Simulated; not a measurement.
Results at the PBE0-D4/def2-TZVP geometry: HOMO–LUMO gap (PBE0/def2-TZVPP) 6.20 eV; HOMO energy (ωB97M-V/def2-TZVPP) -7.48 eV; HOMO energy (B3LYP/def2-TZVPP) -5.07 eV.

Each molecule was computed in one conformer, which needn't be the lowest.

Which molecule gave them?
A. `O[SiH2][SiH](O)[SiH3]`
B. `NC(N)=CO`
C. `N[SiH](F)CO`
D. `N#CB(N)O`

B. The others give `N#CB(N)O`: 7.84, -10.96, -8.33; `O[SiH2][SiH](O)[SiH3]`: 6.59, -9.61, -7.44; `N[SiH](F)CO`: 8.31, -10.29, -7.58.

B3LYP here is the variant with VWN-RPA as its local correlation; programs differ in this.

Wall times of runs on species here: PBE0-D4/def2-TZVP vibrational analysis (2 runs), 67 s to 1.7 min each. They ran on 2 to 4 threads of AMD EPYC 9R45 or Arm Neoverse V1. Shared hosts; development build.
